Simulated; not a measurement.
Values are calculated unless marked as measured or tabulated.
The mean radii <r> (bohr) of the occupied orbitals of an atom or ion are listed with their occupations. Code: a radial shooting solver on a logarithmic mesh with Libxc functionals. Model: Dirac Kohn-Sham, BLYP, spin-unpolarised, spherical densities, finite nucleus; Fermi nuclear charge, rms radius of each element as measured or else 0.836 A^(1/3) + 0.57 fm.

| orbital | occ. | <r> |
|---|---|---|
| 1s1/2 | 2 | 0.01017 |
| 2s1/2 | 2 | 0.04172 |
| 2p1/2 | 2 | 0.03253 |
| 2p3/2 | 4 | 0.04556 |
| 3s1/2 | 2 | 0.1103 |
| 3p1/2 | 2 | 0.1021 |
| 3p3/2 | 4 | 0.1253 |
| 3d3/2 | 4 | 0.1069 |
| 3d5/2 | 6 | 0.1133 |
| 4s1/2 | 2 | 0.2368 |
| 4p1/2 | 2 | 0.2324 |
| 4p3/2 | 4 | 0.2750 |
| 4d3/2 | 4 | 0.2666 |
| 4d5/2 | 6 | 0.2781 |
| 4f5/2 | 6 | 0.2577 |
| 4f7/2 | 8 | 0.2630 |
| 5s1/2 | 2 | 0.4705 |
| 5p1/2 | 2 | 0.4789 |
| 5p3/2 | 4 | 0.5638 |
| 5d3/2 | 4 | 0.5993 |
| 5d5/2 | 6 | 0.6253 |
| 6s1/2 | 2 | 0.9701 |
| 6p1/2 | 2 | 1.036 |
| 5f5/2 | 6 | 0.7393 |
| 5f7/2 | 8 | 0.7568 |
| 6p3/2 | 4 | 1.246 |
| 6d3/2 | 3 | 1.514 |
| 7s1/2 | 1 | 2.036 |

Name the element and its charge.

Answer. Z = 110, darmstadtium, charge +6: Ds6+ in [Rn] 5f14 6d(3/2: 3, 5/2: 0) 7s1. The 1s radius gives Z: for a bare nucleus <r> = (2 gamma + 1)/(2Z) with gamma = sqrt(1 - (Z/c)^2), 0.009967 bohr for Z = 110, and screening makes it slightly larger (0.01017 here). The occupations add up to 104, and the charge is Z minus that.

The run behind this took 0.55 s of wall time on one thread (processor not recorded).
